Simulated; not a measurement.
A nudged elastic band was laid between two geometries of ClGeH3 (5 atoms, charge 0, multiplicity 1).

Theory: RKS B3LYP-D4/def2-SVP.

```
movable images  : 7
climbing image  : yes
spring          : 5.0 eV/Å²
optimiser       : quadratic models (default)
start path      : through a guess of the saddle point
force threshold : 0.03 eV/Å
iteration limit : 60
end points      : relaxed
```

Image 0:

```xyz
5
Properties=species:S:1:pos:R:3
Ge 0.298 0.000 0.074
Cl 0.694 0.000 2.219
H 1.654 0.000 -0.650
H -0.508 1.270 -0.244
H -0.508 -1.270 -0.244
```

Image 8:

```xyz
5
Properties=species:S:1:pos:R:3
Ge -0.236 0.000 -0.837
Cl 1.437 0.000 1.410
H 2.543 0.000 0.739
H -1.056 1.146 -0.079
H -1.056 -1.146 -0.079
```

(1) What changes between the two ends?

(2) Give the energies along the band, and the barrier.

(3) What is the geometry of the highest image?

(4) What are the harmonic wavenumbers there?

Answers

(1) Bonds broken: Ge1–Cl2, Ge1–H3. Bonds formed: Cl2–H3. ClGeH3 becomes ClH + GeH2.

(2) The run converged. The highest image is number 4 of 0 to 8, 224.6 kJ/mol above the first end and 33.4 kJ/mol above the last; the last end lies 191.2 kJ/mol above the first. A vibrational analysis at the climbing image gives one clearly imaginary mode, 850i cm⁻¹: a first-order saddle point. The orbitals stay closed-shell, which can raise the energy where a bond breaks towards radicals; this wasn't checked here.

```json
{"image": "0", "path coordinate (Å)": "0.00", "energy (kJ/mol)": "0.0", "Ge1–Cl2 (Å)": "2.18", "Ge1–H3 (Å)": "1.54", "Cl2–H3 (Å)": "3.03"}
{"image": "1", "path coordinate (Å)": "0.36", "energy (kJ/mol)": "18.9", "Ge1–Cl2 (Å)": "2.19", "Ge1–H3 (Å)": "1.52", "Cl2–H3 (Å)": "2.68"}
{"image": "2", "path coordinate (Å)": "0.72", "energy (kJ/mol)": "85.8", "Ge1–Cl2 (Å)": "2.27", "Ge1–H3 (Å)": "1.51", "Cl2–H3 (Å)": "2.30"}
{"image": "3", "path coordinate (Å)": "1.08", "energy (kJ/mol)": "182.0", "Ge1–Cl2 (Å)": "2.44", "Ge1–H3 (Å)": "1.54", "Cl2–H3 (Å)": "1.94"}
{"image": "4", "path coordinate (Å)": "1.44", "energy (kJ/mol)": "224.6", "Ge1–Cl2 (Å)": "2.61", "Ge1–H3 (Å)": "1.70", "Cl2–H3 (Å)": "1.59"}
{"image": "5", "path coordinate (Å)": "1.77", "energy (kJ/mol)": "210.1", "Ge1–Cl2 (Å)": "2.80", "Ge1–H3 (Å)": "2.04", "Cl2–H3 (Å)": "1.35"}
{"image": "6", "path coordinate (Å)": "2.11", "energy (kJ/mol)": "202.2", "Ge1–Cl2 (Å)": "2.88", "Ge1–H3 (Å)": "2.44", "Cl2–H3 (Å)": "1.30"}
{"image": "7", "path coordinate (Å)": "2.44", "energy (kJ/mol)": "195.3", "Ge1–Cl2 (Å)": "2.83", "Ge1–H3 (Å)": "2.81", "Cl2–H3 (Å)": "1.29"}
{"image": "8", "path coordinate (Å)": "2.78", "energy (kJ/mol)": "191.2", "Ge1–Cl2 (Å)": "2.80", "Ge1–H3 (Å)": "3.19", "Cl2–H3 (Å)": "1.29"}
```

(3) 
```xyz
5
Properties=species:S:1:pos:R:3
Ge 0.203 0.000 -0.490
Cl 1.258 0.000 1.901
H 1.668 0.000 0.364
H -0.749 1.225 -0.310
H -0.749 -1.225 -0.310
```

(4) 850i, 251, 461, 617, 657, 952, 1486, 2027, 2051 cm⁻¹.

Run time: 2.2 min on 1 thread of Arm Neoverse V1, with other jobs on the host, peak memory 0.13 GiB.
